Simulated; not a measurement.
The actinium ion Ac2+, 87 electrons, occupied as [Rn] 7s1. All-electron calculation, scalar-relativistic Kohn-Sham, PBE, spin-polarised, spherical densities, finite nucleus; open shells are filled with parallel spins first (spin-orbit coupling, left out, can overturn this in heavy ions); Fermi nuclear charge, rms radius 5.6697 fm. Program: a radial shooting solver on a logarithmic mesh with Libxc functionals.

Normalised radial functions P(r) = r R(r), r in bohr:

r           6s up    7s up  7s down
0.001064   0.0599   0.0251   0.0256
0.001239   0.0660   0.0276   0.0282
0.001453   0.0728   0.0305   0.0311
0.001706   0.0799   0.0334   0.0341
0.001986   0.0869   0.0363   0.0371
0.00233    0.0942   0.0394   0.0402
0.002735   0.1015   0.0425   0.0433
0.003209   0.1082   0.0453   0.0462
0.003736   0.1137   0.0476   0.0485
0.004384   0.1182   0.0495   0.0504
0.005145   0.1206   0.0505   0.0514
0.005989   0.1202   0.0503   0.0513
0.007029   0.1162   0.0486   0.0496
0.008248   0.1076   0.0450   0.0459
0.009602   0.0942   0.0394   0.0402
0.01127    0.0738   0.0309   0.0315
0.01322    0.0464   0.0194   0.0198
0.01539    0.0140   0.0058   0.0060
0.01807   -0.0260  -0.0109  -0.0111
0.0212    -0.0698  -0.0292  -0.0298
0.02468   -0.1114  -0.0466  -0.0475
0.02896   -0.1500  -0.0628  -0.0640
0.03399   -0.1760  -0.0736  -0.0751
0.03957   -0.1818  -0.0761  -0.0775
0.04643   -0.1609  -0.0673  -0.0686
0.05449   -0.1081  -0.0451  -0.0460
0.06343   -0.0299  -0.0124  -0.0126
0.07444    0.0715   0.0301   0.0307
0.08735    0.1720   0.0721   0.0735
0.1025     0.2425   0.1015   0.1035
0.1193     0.2538   0.1060   0.1081
0.14       0.1878   0.0781   0.0796
0.1643     0.0455   0.0182   0.0186
0.1913    -0.1284  -0.0546  -0.0557
0.2245    -0.2908  -0.1222  -0.1246
0.2635    -0.3603  -0.1501  -0.1530
0.3067    -0.2942  -0.1207  -0.1230
0.36      -0.0879  -0.0325  -0.0330
0.4224     0.1930   0.0857   0.0874
0.4918     0.4274   0.1812   0.1848
0.5771     0.5310   0.2172   0.2213
0.6772     0.4240   0.1604   0.1632
0.7884     0.1400   0.0296   0.0296
0.9252    -0.2624  -0.1431  -0.1466
1.086     -0.6433  -0.2857  -0.2916
1.264     -0.8838  -0.3385  -0.3443
1.483     -0.9590  -0.2776  -0.2806
1.741     -0.8657  -0.1058  -0.1036
2.026     -0.6779   0.1199   0.1278
2.378     -0.4516   0.3609   0.3725
2.791     -0.2575   0.5435   0.5548
3.275     -0.1245   0.6262   0.6346
3.812     -0.0527   0.6025   0.6058
4.474     -0.0174   0.4916   0.4859
5.25      -0.0045   0.3418   0.3280
6.112     -0.0010   0.2074   0.1928
7.172     -0.0001   0.1016   0.0926
8.417     0.0000   0.0398   0.0365
9.798     0.0000   0.0129   0.0122
11.5      0.0000   0.0030   0.0030

6s up: eigenvalue -54.553 eV, 5 radial nodes at r = 0.0163, 0.0666, 0.171, 0.379, 0.835 bohr, <r> = 1.59 bohr, 90 % of the charge inside 2.26 bohr. 7s up: eigenvalue -14.990 eV, 6 radial nodes at r = 0.0163, 0.0666, 0.171, 0.377, 0.811, 1.87 bohr, <r> = 3.69 bohr, 90 % of the charge inside 5.22 bohr. 7s down (empty): eigenvalue -14.165 eV, 6 radial nodes at r = 0.0163, 0.0666, 0.171, 0.377, 0.811, 1.87 bohr, <r> = 3.64 bohr, 90 % of the charge inside 5.12 bohr.

Timing: the calculation behind this needed 0.31 s of wall time on one thread (processor not recorded).
